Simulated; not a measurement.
Consider the substitution at a C–O bond: `BC(=C)O[SiH2]F` + H₂S → `BC(=C)S` + `O[SiH2]F`.

Isolated molecules relaxed with PBE0-D4/def2-TZVP; ΔE leaves out vibrations. CCSD(T)/CBS is the MP2 limit (def2-TZVPP, def2-QZVPP) plus CCSD(T) − MP2 in def2-TZVPP, frozen cores. This one scheme is used for every species. DFT in def2-TZVPP. Each species was taken in one conformer, which may not be the lowest.

```tsv
level	ΔE (kcal/mol)
ωB97X-V	-6.8
SCS-MP2/def2-QZVPP	-9.4
```

(1) What does CCSD(T)/CBS give? (An estimate is asked.)

Largest T1 diagnostic among the species: 0.012.

## Answers

(1) The program gave: -8.7 kcal/mol. The listed levels differ from it by 1.9, -0.7 kcal/mol.

In def2-TZVPP, CCSD(T) changes the Hartree–Fock value by −1.6 kcal/mol (the triples alone add −0.4 kcal/mol) and MP2 changes it by −3.9 kcal/mol.

CCSD(T)/CBS has its own doubt, a few kJ/mol and more with outer-core shells, so smaller differences from it don't rank the levels.

Wall times of runs on species here: PBE0-D4/def2-TZVP vibrational analysis (3 runs), 2.9 to 99 s each. They ran on 2 threads of Arm Neoverse V2 (where recorded). Some shared hosts; development build.
